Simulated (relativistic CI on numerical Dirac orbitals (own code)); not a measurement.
**Pa54+: what numerical and physical settings do to a radial Dirac CI calculation**

Reference input:

```
atom Pa  Z=91  charge=54  electrons=37
nucleus A=231  rms_radius_fm=5.6995
hamiltonian dirac-coulomb  breit=on  qed=on  c_scale=1
orbitals kli  potential=per-configuration
slater_scale 1
correlation none
mixing on
grid step=0.0125 r_max=2.7
scf mixing=0.4 start=green max_iterations=150 tolerance=2e-08 node_fill=0.05
configurations
  [Kr] 4d
end
```

Computed lowest total energy -24998.06010 Ha, first excitation 463390.1 cm⁻¹, 10 SCF steps. Runs with settings changed; * marks those that are bad on purpose:

```csv
Changed,Outcome,Lowest level,ΔE (Ha),First excitation (cm⁻¹),SCF steps,Message
iteration limit 20,converged,4d 2D_3/2,0,463390.1,10,
"node fill of the KLI weights 0.01, Breit term off",converged,4d 2D_3/2,-34.9,471781.5,10,
iteration limit 30,converged,4d 2D_3/2,0,463390.1,10,
"SCF tolerance 0.0001, iteration limit 30, start potential bare",converged,4d 2D_3/2,3.14e-05,463389.9,7,
node fill of the KLI weights 50 *,converged,4d 2D_3/2,0.363,466892.7,10,
Slater scale 2 *,converged,4d 2D_3/2,0,463390.1,10,
```
